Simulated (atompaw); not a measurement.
**Ra PAW (atompaw): all-electron and pseudo phase curves**

Ra, PAW, made with atompaw 4.2.0.5 (PBE, scalar-relativistic). Core [Xe] 4f14 5d10, reference 6s2 6p6 6d0 7s1.5 7p0 (charge +0.5). Waves: 6s (bound); 7s (bound); 6p (bound); 7p (bound, empty); 6d (bound, empty); 6d channel at 4.75 Ry. Local part: bessel scheme, radius 2.70 bohr. Core correction: smooth core density matched at 1.60 bohr. Augmentation charge: sinc compensation charge, radius 2.65 bohr; PAW radius 3.00 bohr; waves and projectors: bloechl.

The phase is arctan(r·u′/u) with u = r·R(r), unwrapped; energies in Ry, scanned from -5 to 5 Ry. A pole is an energy at which the radial function vanishes at the test radius. The pseudo phase is shifted by a multiple of π to meet the all-electron one at the reference energy, and phase errors are pseudo minus all-electron; the curves can meet again beyond the range given. Levels narrower than the energy grid can be missing from the lists of poles.

Task: For each channel, where are the poles, and over which energies does the pseudopotential scatter like the atom?

Result:

```csv
channel,radius (bohr),reference energy (Ry),"poles, all-electron","poles, pseudo",unbroken range about the reference energy with phases within 0.05 rad,phase error 1 Ry above the reference energy (rad)
s,3.02,-0.40,"-2.62, 3.20","-2.62, 2.96",below 4.0,-0.011
p,3.02,-0.20,"-0.96, 4.99","-0.96, 4.71",the whole range,-0.001
d,3.02,-0.27,1.23,1.23,the whole range,-0.001
```

Phases in the s channel:

```
E (Ry)  all-electron  pseudo
 -5.00         1.392   1.392
 -4.76         1.384   1.384
 -4.52         1.375   1.375
 -4.28         1.364   1.364
 -4.04         1.350   1.349
 -3.80         1.330   1.330
 -3.56         1.300   1.300
 -3.32         1.244   1.244
 -3.08         1.070   1.069
 -2.84        -0.915  -0.915
 -2.60        -1.587  -1.587
 -2.36        -1.689  -1.689
 -2.12        -1.738  -1.738
 -1.88        -1.773  -1.774
 -1.64        -1.806  -1.806
 -1.40        -1.839  -1.840
 -1.16        -1.878  -1.879
 -0.92        -1.927  -1.927
 -0.68        -1.993  -1.993
 -0.44        -2.088  -2.088
 -0.20        -2.240  -2.240
  0.04        -2.507  -2.508
  0.28        -2.982  -2.988
  0.52        -3.587  -3.598
  0.76        -4.018  -4.028
  1.00        -4.255  -4.265
  1.24        -4.393  -4.402
  1.48        -4.480  -4.490
  1.72        -4.541  -4.551
  1.96        -4.585  -4.596
  2.20        -4.620  -4.631
  2.44        -4.647  -4.661
  2.68        -4.671  -4.686
  2.92        -4.691  -4.709
  3.16        -4.710  -4.731
  3.40        -4.726  -4.753
  3.64        -4.742  -4.775
  3.88        -4.758  -4.801
  4.12        -4.773  -4.830
  4.36        -4.789  -4.870
  4.60        -4.806  -4.927
  4.84        -4.825  -5.024
```

The atompaw run behind this took 30 s on one thread (processor not recorded).
